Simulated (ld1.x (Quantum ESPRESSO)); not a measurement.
Before and after: TM potential for polonium (Po)

polonium, norm-conserving Troullier–Martins (Kleinman–Bylander form), made with ld1.x (Quantum ESPRESSO) 7.5 (BLYP, scalar-relativistic). Core [Xe] 4f14 5d10, reference 6s2 6p4. Waves: 6s (bound): rc 1.45 bohr; 6p (bound): rc 2.10 bohr. Local part: all-electron potential smoothed inside 1.10 bohr (lloc = -1). Core correction: none.

Change: functional PBE.

Cutoffs: the cutoffs (Ry, on a coarse ladder) from which the occupation-weighted sum of valence levels, in a spherical-Bessel basis at the reference potential, stays within 10 and 1 mRy of its value at 400 Ry; they do not see the model core or the augmentation charge, which bear on the density cutoff. Errors are all-electron minus pseudo energies relative to the spin-unpolarised reference configuration.

Q: What does the change do?

A: The potential gets neither clearly harder nor softer (55 Ry and 160 Ry → 55 Ry and 160 Ry); both files keep a bound ghost (d, p, s); of the 6 tests that both files solve, the error grows in 0 and shrinks in 6 by more than 15 % and 0.3 meV (median size 28.9 → 6.5 meV).

```csv
quantity,base,changed
"cutoff, loose",55 Ry,55 Ry
"cutoff, tight",160 Ry,160 Ry
bound ghosts,"s, p, d","s, p, d"
tests with a reliable result,6 of 7,6 of 7
"error for 6s2 6p3, meV [ΔE 9.08 → 9.21 eV]",+9.5,-3.2
"error for 6s2 6p2, meV [ΔE 25.99 → 26.20 eV]",+65,-6.0
"error for 6s0 6p6, meV [ΔE 23.34 → 23.23 eV]",+233,+120
"error for 6s1 6p5, meV [ΔE 11.50 → 11.46 eV]",+37,+12
"error for 6s2 6p4.3, meV [ΔE -1.34 → -1.38 eV]",+1.4,+0.8
"error for 6s1 6p4, meV [ΔE 21.25 → 21.36 eV]",+21,+7.0
s: phases at 2.31 bohr within 0.05 rad from the reference energy up to (Ry; the scan ends near 5),0.2,0.2
p: phases at 2.31 bohr within 0.05 rad from the reference energy up to (Ry; the scan ends near 5),2.6,2.5
```

 A true bound ghost makes a file unfit for plane-wave use even where its test errors are small: the radial tests pick states by their node count and pass the ghost by.

The phases are scanned on a grid, which can step over a narrow ghost, so a range of agreement may be shorter than given.

Timing: of two timed runs behind this, the shorter needed 2 s of wall time and the longer 4.5 s, on one thread (processor not recorded).
